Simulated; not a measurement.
Reactions of CdH6O2Si2 (`[SiH3][O][Cd][O][SiH3]`).

Calculated with an electronic-structure code (gas phase, PBE0-D4/def2-TZVP geometries, no zero-point term in ΔE). CCSD(T)/CBS is the MP2 limit (def2-TZVPP, def2-QZVPP) plus CCSD(T) − MP2 in def2-TZVPP, frozen cores. This one scheme is used for every species, atoms too. Open shells (•) are unrestricted, without spin–orbit coupling. Spin–orbit coupling would lower the free atoms: a little for O, Si. Elements past krypton have def2 core potentials. For As, Br, Cd, Sn outer-core shells are correlated without core-valence functions, so the limit isn't a true one: a few kJ/mol of doubt a bond, and 10 to 20 or more in all where bonds break to atoms. Scalar relativity is left out up to krypton. Each species was taken in one conformer, which may not be the lowest.

Question: Order these by ΔE at CCSD(T)/CBS, lowest first. (Best estimate.)
A. `[SiH3][O][Cd][O][SiH3]` + `C[NH][AlH][F]` → `C[N]([SiH3])[AlH][F]` + `[OH][Cd][O][SiH3]`
B. `[SiH3][O][Cd][O][SiH3]` + `[NH2][Sn][Br]` → `[SiH3][O][Cd][Br]` + `[NH2][Sn][O][SiH3]`
C. `[SiH3][O][Cd][O][SiH3]` → Cd (atom) + 6 H• + 2 O• + 2 Si•
D. `[SiH3][O][Cd][O][SiH3]` + `FC1[SiH2]S1` → `[F][Cd][O][SiH3]` + `[SiH3]OC1[SiH2]S1`
E. `[SiH3][O][Cd][O][SiH3]` + `N[SiH2]O[SiH3]` → `[NH2][Cd][O][SiH3]` + `[SiH3]O[SiH2]O[SiH3]`
F. `[SiH3][O][Cd][O][SiH3]` + `OCBBr` → `[SiH3][O][Cd][Br]` + `OCBO[SiH3]`
G. `[SiH3][O][Cd][O][SiH3]` + `N=C(N)N` → `[NH2][Cd][O][SiH3]` + `N=C(N)O[SiH3]`
H. `[SiH3][O][Cd][O][SiH3]` + `[SiH3]C[AsH2]` → `[SiH3]C[AsH][SiH3]` + `[OH][Cd][O][SiH3]`

Answer: F (-161.2 kJ/mol), B (-55.6 kJ/mol), E (-34.1 kJ/mol), D (-12.1 kJ/mol), G (+42.2 kJ/mol), A (+54.7 kJ/mol), H (+77.2 kJ/mol), C (+3364.2 kJ/mol).

Largest T1 diagnostic: 0.016, for `[F][Cd][O][SiH3]`.

Wall times of runs on species here (5 to 13 atoms): PBE0-D4/def2-TZVPP single point (19 runs), 1.6 to 6 s each on 2 to 4 threads, plus one NVIDIA H100 GPU for one of the runs; CCSD(T)/def2-TZVPP single point (19 runs), 5.5 s to 8.8 min each on 2 to 4 threads, plus one NVIDIA H100 GPU for 2 of the runs. They ran on various AMD EPYC, Arm Neoverse and Intel Xeon processors (where recorded). Some hosts and some GPUs were shared, and the program was a development build.
